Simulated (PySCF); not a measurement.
CH8AlAs, neutral, multiplicity 1. Atoms are numbered in the order given.

```xyz
11

Al     0.7820    -1.3830     0.0000
H      1.6027    -1.2326     1.3707
H      1.6027    -1.2326    -1.3707
C     -0.9307    -2.3644     0.0000
H     -0.7328    -3.4509     0.0000
H     -1.5443    -2.1572    -0.8923
H     -1.5443    -2.1572     0.8923
As    -0.0910     1.1177     0.0000
H     -0.9450     1.6396     1.1331
H     -0.9450     1.6396    -1.1331
H      0.9273     2.2332     0.0000
```
Charge 0, spin multiplicity 1.

Coordinates come from a PBE0-D3(BJ)/def2-SVP optimisation.

These are HF/pcSseg-1 (PySCF) values and carry that method's errors.

GIAO shieldings, no solvent; atoms alike by connectivity are averaged. δ = σ(ref) − σ: ¹H against TMS (σ = 31.99 ppm); ¹³C against TMS (σ = 192.6 ppm); ⁷⁵As against AsH3 (σ = 1982.6 ppm), references at their B3LYP-D3(BJ)/def2-TZVP geometries, non-relativistic.

```
nucleus         atoms  count  δ (ppm)
-------  ------------  -----  -------
¹H             H2, H3      2     4.16
¹H       H9, H10, H11      3     3.81
¹H         H5, H6, H7      3    -0.23
¹³C                C4      1    -10.6
⁷⁵As              As8      1    114.9
```
